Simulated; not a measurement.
Consider the formal exchange of groups at a B–C bond: `BCC=N` + `C1CC1` → `BC1CC1` + `CC=N`.

Computed with an electronic-structure code on PBE0-D4/def2-TZVP structures; ΔE is electronic, products minus reactants. CCSD(T)/CBS is the MP2 limit (def2-TZVPP, def2-QZVPP) plus CCSD(T) − MP2 in def2-TZVPP, frozen cores. DFT in def2-TZVPP. B3LYP here is the variant with VWN-RPA as its local correlation; programs differ in this. Each species was taken in one conformer, which may not be the lowest.

Is it downhill or uphill in electronic energy at CCSD(T)/CBS, and by how much? (An estimate is asked.)

Computed: Downhill: ΔE = -6.5 kcal/mol.

What do these levels give: PBE-D4, r2SCAN-D4, r2SCAN0-D4, ωB97M-V, PBE-QIDH, BLYP, B3LYP, r2SCAN0, RPA@PBE/def2-TZVPP, MP2/def2-SVP, CCSD(T)/def2-TZVPP, CCSD/CBS(def2)? (Best estimate.)

Computed: PBE-D4 -6.5, r2SCAN-D4 -6.4, r2SCAN0-D4 -6.1, ωB97M-V -6.1, PBE-QIDH -6.1, BLYP -6.5, B3LYP -6.2, r2SCAN0 -6.1, RPA@PBE/def2-TZVPP -6.7, MP2/def2-SVP -6.7, CCSD(T)/def2-TZVPP -6.4, CCSD/CBS(def2) -6.1 kcal/mol.

What do rigid-rotor, harmonic-oscillator terms from PBE0-D4/def2-TZVP frequencies (298.15 K, 1 bar) make of the CCSD(T)/CBS value? (An estimate is asked.)

Computed: ΔZPE = +0.3 kcal/mol, ΔH = -6.1 kcal/mol, ΔS = 18 J/(mol·K), ΔG = -7.4 kcal/mol.

Largest T1 diagnostic among the species: 0.012.

In def2-TZVPP, CCSD(T) changes the Hartree–Fock value by −1.4 kcal/mol (the triples alone add −0.4 kcal/mol) and MP2 changes it by −1.8 kcal/mol. Leaving LDA and LC-ωPBE aside and taking each functional with its dispersion term where it has one, the values, not all of them listed here, spread over 1.1 kcal/mol, from BLYP-D4 to ωB97X-V.

Wall-clock times of runs on species here (8 to 11 atoms): BLYP-D4/def2-TZVPP single point (4 runs), 0.85 to 2.7 s each; PBE0-D4/def2-TZVPP single point (4 runs), 1.1 to 3.2 s each; r2SCAN0-D4/def2-TZVPP single point (4 runs), 1.8 to 6 s each; B97M-V/def2-TZVPP single point (4 runs), 2.7 to 12 s each; MP2/def2-QZVPP single point (4 runs), 6.5 to 35 s each; PBE0-D4/def2-TZVP vibrational analysis (4 runs), 29 s to 2.6 min each. They ran on 2 threads of Arm Neoverse V1 (where recorded). Some hosts were shared, and the program was a development build.
